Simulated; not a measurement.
TiIMe3 (C₃H₉ITi). Total charge 0; triplet. Geometry PBE-D4/def2-SVP, that of the neutral singlet; atoms count from 1.

```tsv
atom	x (Å)	y (Å)	z (Å)
Ti1	-0.146	-0.435	-0.307
I2	-0.832	-2.479	-1.749
C3	1.780	-0.612	0.382
H4	1.892	-1.550	0.968
H5	2.001	0.263	1.034
H6	2.488	-0.625	-0.475
C7	-1.366	-0.225	1.331
H8	-2.419	-0.080	1.005
H9	-1.028	0.665	1.907
H10	-1.299	-1.131	1.972
C11	-0.254	1.313	-1.377
H12	-1.303	1.498	-1.697
H13	0.400	1.254	-2.273
H14	0.086	2.145	-0.721
```

In the def2 sets I takes a core potential; there is no spin–orbit coupling. At PBE0-D4/def2-TZVP a singlet of charge 0 lies 3.02 eV below the triplet at the same geometry.

Problem. Estimate the Mulliken populations from the PBE0/def2-TZVP orbitals of the program.

Solution. 
```json
{"atom": "Ti1", "charge (e)": "0.88", "spin (α − β)": "1.20", "d electrons": "2.38"}
{"atom": "I2", "charge (e)": "-0.41", "spin (α − β)": "-0.02", "d electrons": "–"}
{"atom": "C3", "charge (e)": "-0.59", "spin (α − β)": "0.41", "d electrons": "–"}
{"atom": "H4", "charge (e)": "0.17", "spin (α − β)": "0.02", "d electrons": "–"}
{"atom": "H5", "charge (e)": "0.16", "spin (α − β)": "0.00", "d electrons": "–"}
{"atom": "H6", "charge (e)": "0.17", "spin (α − β)": "0.00", "d electrons": "–"}
{"atom": "C7", "charge (e)": "-0.70", "spin (α − β)": "-0.05", "d electrons": "–"}
{"atom": "H8", "charge (e)": "0.14", "spin (α − β)": "0.00", "d electrons": "–"}
{"atom": "H9", "charge (e)": "0.13", "spin (α − β)": "0.01", "d electrons": "–"}
{"atom": "H10", "charge (e)": "0.14", "spin (α − β)": "0.00", "d electrons": "–"}
{"atom": "C11", "charge (e)": "-0.59", "spin (α − β)": "0.40", "d electrons": "–"}
{"atom": "H12", "charge (e)": "0.17", "spin (α − β)": "0.02", "d electrons": "–"}
{"atom": "H13", "charge (e)": "0.17", "spin (α − β)": "0.00", "d electrons": "–"}
{"atom": "H14", "charge (e)": "0.16", "spin (α − β)": "0.01", "d electrons": "–"}
```
Mulliken values depend strongly on the basis.

Problem. Where does the spin sit?

Solution. Summed by element: Ti 1.20, I -0.02, C 0.75, H 0.06, of 2 unpaired in all. Largest on single atoms: Ti1 1.20, C3 0.41, C11 0.40.

Problem. And the Mayer bond orders between heavy atoms (over 0.3)?

Solution. Ti1–I2 1.04 (2.59 Å); Ti1–C3 0.63 (2.05 Å); Ti1–C7 0.94 (2.05 Å); Ti1–C11 0.65 (2.05 Å).
